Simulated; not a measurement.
The same path of CH$_{6}$ClFN$_{2}$Si (12 atoms, charge 0, multiplicity 1) was run 3 times with different band settings. The coordinate that changes most is the dihedral H8–N1–C2–Si4.

These are results of RKS PBE-D4/def2-SVP, not measurements.

Relaxed end points:

```xyz
12
Properties=species:S:1:pos:R:3
N -0.593 -1.645 -0.431
C -0.652 -0.683 0.593
F -1.769 0.238 0.466
Si 0.876 0.460 0.507
N 0.653 1.255 -1.017
Cl 0.864 1.698 2.202
H -1.402 -2.276 -0.461
H -0.434 -1.226 -1.355
H -0.791 -1.176 1.579
H 2.199 -0.239 0.501
H 1.392 1.848 -1.402
H -0.266 1.692 -1.147
```

```xyz
12
Properties=species:S:1:pos:R:3
N -1.419 -0.826 -0.363
C -0.169 -1.073 0.247
F -0.248 -1.733 1.514
Si 0.748 0.583 0.502
N 1.159 1.179 -1.066
Cl -0.619 1.775 1.588
H -2.002 -0.197 0.205
H -1.947 -1.680 -0.577
H 0.434 -1.743 -0.407
H 1.986 0.485 1.333
H 1.737 2.016 -1.167
H 0.418 1.158 -1.774
```

Common settings: movable images 9; climbing image yes; spring 5.0 eV/Å²; optimiser quadratic models (default); start path through a guess of the saddle point; force threshold 0.05 eV/Å.

| run | iteration limit | end points |
| --- | --- | --- |
| 1 | 49 | relaxed |
| 2 | 10 | relaxed |
| 3 | 60 | as typed, not relaxed |

(1) What does each run give, and how far can it be trusted?

Results:

(1) Run 1: converged after 17 iterations, highest image 0.465 eV above the first end. A vibrational analysis at the climbing image gives one clearly imaginary mode, 254i cm⁻¹: a first-order saddle point.
Run 2: not converged after 10 iterations, highest image 0.499 eV above the first end. The band didn't meet its force threshold, so its energies are provisional: the largest band force was still 0.26 eV/Å, and over the last iterations the top moved between 0.50 and 0.51 eV.
Run 3: not converged after 60 iterations, highest image 2.773 eV above the first end. The band didn't meet its force threshold, so its energies are provisional: the largest band force was still 0.51 eV/Å, and over the last iterations the top moved between 2.67 and 2.77 eV. Neighbouring images lie up to 3.6 Å apart, so the band is torn or far too coarse. The end points aren't both relaxed to the band's threshold either. Inner images lie below an end point, which means an intermediate or an end that isn't the lowest structure nearby.

Run times: 6 timed runs behind this (2 unconverged or failed) lasted 61 s to 24 min of wall time each (median 2.9 min), on 2 threads of Arm Neoverse V1. Among them: PBE-D4/def2-SVP relaxation (2 runs, 12 atoms), 61 to 88 s each; PBE-D4/def2-SVP vibrational analysis, 1.9 min; PBE-D4/def2-SVP path search (12 atoms), 6.9 min. Launch command: `dft run input.yaml --threads 2 --pin off --max-ram 3072MiB --backend cpu --events-out ev --progress --plain --runs-dir out`. This isn't a like-for-like benchmark. The hosts were shared, and the program was a development build.
